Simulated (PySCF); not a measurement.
A side-by-side comparison of computed properties.

First species: C₁₁H₁₂.
SMILES: `CC(C)C#C/C=C\C#CC=C`

Second species: C₁₁H₁₂.
Numbering: `[CH:1]#[C:2][c:3]1[c:4]([CH3:5])[cH:6][cH:7][cH:8][c:9]1[CH2:10][CH3:11]` (hydrogens: H12 on C1; H13, H14, H15 on C5; H16 on C6; H17 on C7; H18 on C8; H19, H20 on C10; H21, H22, H23 on C11)

Levels: PBE0/pcSseg-1 for dipole moment, HOMO energy, LUMO energy and HOMO–LUMO gap; GFN2-xTB for rotational constant A and rotational constant C. Geometries: GFN2-xTB. All species are isolated and taken at one optimised geometry, non-relativistic unless stated. Electronic properties by PySCF.

Dipoles, sizes and rotational constants follow the conformer. The torsions of the flexible species, by atom-mapped SMILES:
- `[CH:1]#[C:2][c:3]1[c:4]([CH3:5])[cH:6][cH:7][cH:8][c:9]1[CH2:10][CH3:11]`: C8–C9–C10–C11 92°

Task: Which of the two has the higher HOMO energy, and by how much?

Result: The first: -6.16 eV against -6.71 eV, a difference of 0.55 eV.

Task: Which has the higher dipole moment?

Result: The first: 1.13 D against 0.17 D, a difference of 0.96 D.

Task: Which has the higher LUMO energy?

Result: The second: -0.89 eV against -1.76 eV, a difference of 0.87 eV.

Task: Which of the two has the higher rotational constant A, and by how much?

Result: The second: 1.411 GHz against 1.236 GHz, a difference of 0.175 GHz.

Task: Which of the two has the higher HOMO–LUMO gap, and by how much?

Result: The second: 5.82 eV against 4.40 eV, a difference of 1.42 eV.

Task: Which has the higher rotational constant C?

Result: The second: 0.675 GHz against 0.453 GHz, a difference of 0.222 GHz.

On the first: The dipole equals about 3.8 × 10⁻³⁰ C·m (1 D = 3.33564 × 10⁻³⁰ C·m). A dipole of 1.13 D is allowed in C1, and pure rotational transitions are dipole-allowed.

On the second: A dipole of 0.17 D is allowed in C1, and pure rotational transitions are dipole-allowed. In atomic units the dipole is 0.07 e·bohr (1 au = 2.5417 D).

Cost: of two timed runs behind this (PBE0/pcSseg-1 NMR shielding; inputs of 23 atoms), the shorter took 62 s of wall time and the longer 96 s, on one thread of Arm Neoverse N1 (where recorded). Some hosts were shared with other jobs, which can slow a run.
